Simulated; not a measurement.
Reactions of BGeH₆N (`N[BH][GeH3]`).

Isolated molecules relaxed with PBE0-D4/def2-TZVP; ΔE leaves out vibrations. CCSD(T)/CBS adds triple-zeta CCSD(T) − MP2 to the extrapolated MP2 energy (def2 sets, frozen cores). This one scheme is used for every species. DFT in def2-TZVPP. B3LYP here is the variant with VWN-RPA as its local correlation; programs differ in this. For Ge, Se outer-core shells are correlated without core-valence functions, which leaves a few kJ/mol of doubt a bond. Scalar relativity is left out up to krypton. Each species was taken in one conformer, which may not be the lowest.

```csv
reaction,CCSD(T)/CBS(def2) (kJ/mol)
`N[BH][GeH3]` + `[SiH3][SeH]` → `NB[Se][SiH3]` + GeH₄,-64
`N[BH][GeH3]` + `[AlH3]` → `[AlH2][BH][GeH3]` + NH₃,163
`N[BH][GeH3]` + `CCN` → `CC[NH][GeH3]` + `BN`,?
`N[BH][GeH3]` + `C=C[SiH3]` → `C=C[SiH2]BN` + GeH₄,?
`N[BH][GeH3]` + `N=CO` → `N=COBN` + GeH₄,-105
`N[BH][GeH3]` + `[SiH3]N[SiH3]` → `[SiH3][N]([SiH3])[GeH3]` + `BN`,-18
`N[BH][GeH3]` + NH₃ → `NBN` + GeH₄,?
`N[BH][GeH3]` + H₂Se → `NB[SeH]` + GeH₄,-65
`N[BH][GeH3]` + `N=C=S` → `S=C=[N][GeH3]` + `BN`,-53
`N[BH][GeH3]` + `NCS` → `NBC(N)S` + GeH₄,-3
```

Problem. Fill in the missing values. (Estimate.)

Solution. The calculation gave: `N[BH][GeH3]` + `CCN` → `CC[NH][GeH3]` + `BN`: -3.3 kJ/mol; `N[BH][GeH3]` + `C=C[SiH3]` → `C=C[SiH2]BN` + GeH₄: +16.1 kJ/mol; `N[BH][GeH3]` + NH₃ → `NBN` + GeH₄: -90.1 kJ/mol.

Largest T1 diagnostic: 0.019, for `N=C=S`.

Wall-clock times of runs on species here (3 to 13 atoms): PBE0-D4/def2-TZVPP single point (23 runs), 0.35 to 5 s each on 2 to 4 threads; PBE0-D4/def2-TZVP vibrational analysis (21 runs), 4.5 s to 4 min each on 2 to 4 threads, plus one NVIDIA H100 GPU for one of the runs. They ran on various AMD EPYC and Arm Neoverse processors (where recorded). Some hosts and some GPUs were shared with other jobs. The program was a development build.
